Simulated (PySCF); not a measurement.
## `C[Se@](=O)[C@@H]1C=CC1`, C5H8OSe

Cartesian coordinates in Å; atom numbers follow the order of the lines, from 1:
```xyz
15

C     2.392   -0.228   -0.257
Se    1.130    1.055    0.537
O     1.615    1.162    2.059
C    -0.392   -0.228    0.615
C    -1.021   -0.600   -0.685
C    -2.166    0.028   -0.418
C    -1.723    0.498    0.937
H     3.349    0.280   -0.365
H     2.030   -0.562   -1.223
H     2.495   -1.056    0.441
H    -0.080   -1.024    1.297
H    -0.651   -1.172   -1.516
H    -3.085    0.175   -0.955
H    -1.623    1.581    1.051
H    -2.276    0.099    1.784
```

Theory: TDDFT LC-wPBE/def2-SVPD circular dichroism and optical rotation, one conformer, gas phase in PySCF. Geometry: GFN2-xTB.

The molecule is flexible and this is one conformer; a measurement averages over conformers. The calculation is non-relativistic, which matters for the atoms heavier than Zn.

Q: Draw the ECD and absorption spectra from the lowest 16 states, each a Gaussian of half-width 0.2 eV at 1/e height.

A: 
| E (eV) | λ (nm) | Δε (L mol⁻¹ cm⁻¹) | ε (L mol⁻¹ cm⁻¹) |
| --- | --- | --- | --- |
| 5.19 | 239 | -0.14 | 17.7 |
| 5.29 | 234 | -1.27 | 169 |
| 5.39 | 230 | -7.23 | 985 |
| 5.49 | 226 | -24.84 | 3480 |
| 5.59 | 222 | -51.61 | 7470 |
| 5.69 | 218 | -64.82 | 9750 |
| 5.79 | 214 | -49.19 | 7730 |
| 5.89 | 210 | -22.53 | 3720 |
| 5.99 | 207 | -6.14 | 1100 |
| 6.09 | 203 | -0.35 | 308 |
| 6.19 | 200 | +3.08 | 652 |
| 6.29 | 197 | +9.75 | 2280 |
| 6.39 | 194 | +21.18 | 5430 |
| 6.49 | 191 | +36.00 | 8800 |
| 6.59 | 188 | +49.68 | 10100 |
| 6.69 | 185 | +51.49 | 8530 |
| 6.79 | 183 | +36.32 | 5290 |
| 6.89 | 180 | +17.34 | 3070 |
| 6.99 | 177 | +8.50 | 4170 |
| 7.09 | 175 | +7.71 | 8520 |
| 7.19 | 172 | +4.01 | 13000 |
| 7.29 | 170 | -1.59 | 14700 |
| 7.39 | 168 | +10.28 | 14600 |
| 7.49 | 165 | +36.28 | 13200 |
| 7.59 | 163 | +29.99 | 10200 |
| 7.69 | 161 | -30.49 | 6850 |
| 7.79 | 159 | -94.33 | 5590 |
| 7.89 | 157 | -99.27 | 6290 |
| 7.99 | 155 | -48.60 | 7440 |
| 8.09 | 153 | +6.87 | 8140 |
| 8.19 | 151 | +31.20 | 8260 |

Δε uses R in velocity form, ε uses f in length form. Only the states computed contribute, so the short-wavelength end is incomplete.

Cost: the PySCF run behind this (15 atoms in its input) took 2.1 min (wall time) on one thread of Arm Neoverse V1, with a peak memory of 0.96 GiB. The host was shared with other jobs.
